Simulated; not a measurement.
`Cl[SiH2]/C=C\[Si](Cl)(Cl)Cl` + H₂S → `S[Si](Cl)(Cl)Cl` + `C=C[SiH2]Cl`  (ligand exchange at the Si–C bond)

Program: an electronic-structure code. Geometries: PBE0-D4/def2-TZVP. ΔE: electronic, gas phase. CCSD(T)/CBS adds triple-zeta CCSD(T) − MP2 to the extrapolated MP2 energy (def2 sets, frozen cores). This one scheme is used for every species. Functionals use def2-TZVPP. Each species was taken in one conformer, which may not be the lowest.

```
         level  ΔE (kJ/mol)
      BHLYP-D4        -55.5
      PBE-QIDH        -63.2
       r2SCAN0        -65.4
MP2/def2-QZVPP        -59.2
```

Q: What does CCSD(T)/CBS give? (An estimate is asked.)

A: The calculation gave: -57.5 kJ/mol. The listed levels differ from it by 2.0, -5.7, -7.9, -1.7 kJ/mol.

Largest T1 diagnostic among the species: 0.010.

In def2-TZVPP, CCSD(T) changes the Hartree–Fock value by +15.6 kJ/mol (the triples alone add +1.9 kJ/mol) and MP2 changes it by +12.5 kJ/mol. Leaving LDA and LC-ωPBE aside and taking each functional with its dispersion term where it has one, the values, not all of them listed here, spread over 12.1 kJ/mol, from PBE-QIDH to BLYP-D4. LDA lies +9.2 kJ/mol from PBE without D4. The D4 term adds +12.9 kJ/mol with B3LYP and +8.2 kJ/mol with PBE0; it sums over pairs of atoms, weighted by their polarisabilities, and B3LYP, whose exchange is more repulsive, gets the larger term.

B3LYP here is the variant with VWN-RPA as its local correlation; programs differ in this.

CCSD(T)/CBS has its own doubt, a few kJ/mol and more with outer-core shells, so smaller differences from it don't rank the levels.

Wall times of runs on species here (3 to 12 atoms): BLYP-D4/def2-TZVPP single point (4 runs), 0.2 to 2.9 s each on 2 to 4 threads, plus one NVIDIA H100 GPU for one of the runs; PBE0-D4/def2-TZVP vibrational analysis (3 runs), 2.9 s to 2.8 min each on 2 to 4 threads. The processor was Arm Neoverse V1 (where recorded). Some hosts and some GPUs were shared, and the program was a development build.
